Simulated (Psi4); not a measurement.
Intended: OSe, triplet, at a GFN2-xTB geometry, M06/cc-pVDZ in Psi4.

Here is a job for Psi4.
```
memory 2 GB

molecule {
0 3
O    -0.00000000   -0.00000000   -1.29850896
Se    0.00000000    0.00000000    0.30553152
}

set {
  basis cc-pvdz
  reference uks
}

enrgy('m06')
print_variables()
```

What the program printed (banner, timings and long lists left out):

```
Traceback (most recent call last):
  File "psi4", line 375, in <module>
  File "<string>", line 23, in <module>

NameError: name 'enrgy' is not defined

Printing out the relevant lines from the Psithon --> Python processed input file:
    Se    0.00000000    0.00000000    0.30553152
    """)
    core.IO.set_default_namespace("")
    core.set_global_option("BASIS", "cc-pvdz")
    core.set_global_option("REFERENCE", "uks")
--> enrgy('m06')
    print_variables()

!--------------------------------!
!                                !
!  name 'enrgy' is not defined   !
!                                !
!--------------------------------!
```

Problem. Why isn't this the intended calculation, and what should change?

Solution. The driver's name is misspelt. The program stops before any SCF cycle: `NameError: name 'enrgy' is not defined`. Mend: energy(...).
```diff
-enrgy('m06')
+energy('m06')
 print_variables()
```
The mended run converges to -2476.40006 Eh.
